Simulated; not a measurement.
Two members of one family (Series AlMe2X), computed with an electronic-structure code in the gas phase. The two geometries come from different levels. Binding counts from free atoms in the multiplicity of their measured ground term, without zero-point energy. A dash marks a value that wasn't run or was left out as unsound. The structures are stationary points that may keep the symmetry of their start. Remarks come from the PBE and PBE0 runs and from stability tests at other levels; not every state was tested. HOMO above LUMO (over both spins in singlets and doublets, within one spin in higher multiplets; at PBE or PBE0), or a gap under 0.15 eV within one spin, warns that the state may not be the lowest or that an electron is smeared out.

First: AlMe2(OEt) (singlet, charge 0, r2SCAN-D4/def2-SVP geometry).

```xyz
17

Al    0.237   -1.015    0.381
C    -1.290   -2.154    0.809
H    -1.543   -2.807   -0.047
H    -2.198   -1.564    1.018
H    -1.110   -2.816    1.673
C     2.040   -1.298    1.082
H     2.093   -2.100    1.835
H     2.443   -0.379    1.544
H     2.743   -1.562    0.272
O    -0.003    0.271   -0.685
C    -0.223    1.375   -1.492
C    -0.639    2.590   -0.679
H     0.696    1.613   -2.065
H    -1.008    1.146   -2.241
H    -0.811    3.461   -1.331
H    -1.570    2.385   -0.126
H     0.142    2.853    0.051
```

```json
{"level": "PBE-D4/def2-TZVP", "HOMO (eV)": "-5.76", "LUMO (eV)": "-0.73", "gap (eV)": "5.03", "vertical IE (eV)": "8.51", "vertical triplet (eV)": "4.88", "binding per atom (eV)": "4.00"}
{"level": "revPBE-D4/def2-TZVP", "HOMO (eV)": "-5.70", "LUMO (eV)": "-0.61", "gap (eV)": "5.09", "vertical IE (eV)": "–", "vertical triplet (eV)": "–", "binding per atom (eV)": "3.92"}
{"level": "r2SCAN-D4/def2-TZVP", "HOMO (eV)": "-6.05", "LUMO (eV)": "-0.37", "gap (eV)": "5.68", "vertical IE (eV)": "–", "vertical triplet (eV)": "5.07", "binding per atom (eV)": "3.96"}
{"level": "PBE0-D4/def2-SVP", "HOMO (eV)": "-7.05", "LUMO (eV)": "0.20", "gap (eV)": "7.24", "vertical IE (eV)": "–", "vertical triplet (eV)": "–", "binding per atom (eV)": "3.99"}
{"level": "PBE0-D4/def2-TZVP", "HOMO (eV)": "-7.14", "LUMO (eV)": "0.06", "gap (eV)": "7.19", "vertical IE (eV)": "8.94", "vertical triplet (eV)": "5.38", "binding per atom (eV)": "3.96"}
```

Second: AlMe2(NMe2) (singlet, charge 0, PBE-D4/def2-SVP geometry).

```xyz
18

Al   -0.5891    0.5539   -0.3253
C    -0.7413    0.6687   -2.2874
H    -0.9335   -0.3243   -2.7492
H     0.1899    1.0575   -2.7526
H    -1.5677    1.3428   -2.5978
C    -1.6711    1.5910    0.9556
H    -2.2922    2.3555    0.4433
H    -1.0427    2.1222    1.7027
H    -2.3637    0.9400    1.5310
N     0.6352   -0.5936    0.3505
C     1.5130   -1.4067   -0.4677
C     0.8463   -0.8016    1.7703
H     2.5930   -1.1904   -0.2715
H     1.3296   -1.2282   -1.5467
H     1.3712   -2.5008   -0.2799
H     0.1631   -0.1667    2.3716
H     0.6678   -1.8630    2.0718
H     1.8921   -0.5562    2.0813
```

Q: What does the change do? Estimate second minus first.

A: 
```json
{"level": "PBE-D4/def2-TZVP", "Δ HOMO (eV)": "0.88", "Δ LUMO (eV)": "0.01", "Δ gap (eV)": "-0.86", "Δ vertical IE (eV)": "-0.57", "Δ vertical triplet (eV)": "-0.46", "Δ binding per atom (eV)": "-0.09"}
{"level": "revPBE-D4/def2-TZVP", "Δ HOMO (eV)": "0.88", "Δ LUMO (eV)": "0.00", "Δ gap (eV)": "-0.88", "Δ vertical IE (eV)": "–", "Δ vertical triplet (eV)": "–", "Δ binding per atom (eV)": "-0.09"}
{"level": "r2SCAN-D4/def2-TZVP", "Δ HOMO (eV)": "0.96", "Δ LUMO (eV)": "-0.02", "Δ gap (eV)": "-0.98", "Δ vertical IE (eV)": "–", "Δ vertical triplet (eV)": "-0.67", "Δ binding per atom (eV)": "-0.11"}
{"level": "PBE0-D4/def2-SVP", "Δ HOMO (eV)": "1.03", "Δ LUMO (eV)": "-0.01", "Δ gap (eV)": "-1.04", "Δ vertical IE (eV)": "–", "Δ vertical triplet (eV)": "–", "Δ binding per atom (eV)": "-0.09"}
{"level": "PBE0-D4/def2-TZVP", "Δ HOMO (eV)": "1.04", "Δ LUMO (eV)": "0.00", "Δ gap (eV)": "-1.04", "Δ vertical IE (eV)": "-0.97", "Δ vertical triplet (eV)": "-0.84", "Δ binding per atom (eV)": "-0.09"}
```

Remarks: gap within one spin near zero at PBE or PBE0 (+1 doublet), gap within one spin near zero at PBE or PBE0 (triplet).

Wall times: PBE0-D4/def2-SVP single point (2 runs, 17 to 18 atoms), 1.8 to 3.1 s each on 2 to 4 threads; revPBE-D4/def2-TZVP single point (2 runs, 17 to 18 atoms), 2.5 to 4.1 s each on 2 to 4 threads; PBE-D4/def2-TZVP single point (6 runs, 17 to 18 atoms), 2.5 to 9.5 s each on 2 to 4 threads; r2SCAN-D4/def2-TZVP single point (4 runs, 17 to 18 atoms), 5.5 to 31 s each on 2 to 4 threads; PBE-D4/def2-SVP relaxation (18 atoms), 10 s on 2 threads; r2SCAN-D4/def2-SVP relaxation (17 atoms), 11 s on 4 threads; PBE0-D4/def2-TZVP single point (6 runs, 17 to 18 atoms), 6 to 21 s each on 2 to 4 threads. They ran on AMD EPYC 7R13 or Arm Neoverse V2. Launch command of the longest: `dft run in.yaml --threads 2 --pin off --events-out ev --progress --plain --max-ram 32768MiB --backend cpu`. The times give a sense of scale, and aren't a controlled comparison. The hosts were shared, so the times are rough. The program was a development build.
